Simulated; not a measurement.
Values are calculated unless marked as measured or tabulated.
Species: the antimony ion Sb+. Configuration: [Kr] 4d10 5s2 5p1.75 6s0.25 (fractional occupations, a model configuration).

Code: a radial shooting solver on a logarithmic mesh with Libxc functionals. Model: scalar-relativistic Kohn-Sham, LDA (Slater exchange, Perdew-Zunger correlation), spin-unpolarised, spherical densities, point nucleus.

Energy parts (eV):
total: -176209.626
kinetic: 184252.861
electron-nucleus: -425851.350
Hartree: 69859.269
exchange-correlation: -4470.406

Orbitals (lengths in bohr, moments of r in powers of bohr):
| orbital | occ. | eigenvalue (eV) | <1/r> | <r^4> |
|---|---|---|---|---|
| 1s | 2 | -30280.60 | 54.27 | 3.134e-06 |
| 2s | 2 | -4616.978 | 12.40 | 0.0005414 |
| 2p | 6 | -4148.333 | 11.91 | 0.0003895 |
| 3s | 2 | -912.4278 | 4.416 | 0.02393 |
| 3p | 6 | -759.6468 | 4.205 | 0.02521 |
| 3d | 10 | -525.8095 | 3.975 | 0.02258 |
| 4s | 2 | -158.1404 | 1.762 | 0.7439 |
| 4p | 6 | -111.2451 | 1.604 | 1.064 |
| 4d | 10 | -43.1552 | 1.296 | 2.805 |
| 5s | 2 | -21.8233 | 0.6063 | 40.82 |
| 5p | 1.75 | -12.9809 | 0.4866 | 99.82 |
| 6s | 0.25 | -5.2685 | 0.2300 | 1709 |
| 5d | 0 | -4.1136 | 0.2624 | 1214 |
| 6p | 0 | -3.5226 | 0.1834 | 4264 |

The highest occupied level is 6s at -5.269 eV. The density falls to 0.001 e/bohr^3 at r = 4.32 bohr. Summed over all electrons, <r^2> = 53.86 bohr^2, which gives a Langevin (diamagnetic) susceptibility term of -42.7 x 10^-6 cm^3/mol.

Run on one thread of a shared host, so times are rough (Arm Neoverse N1): 0.19 s of CPU time, 0.19 s wall, 14 iterations on 2648 mesh points.
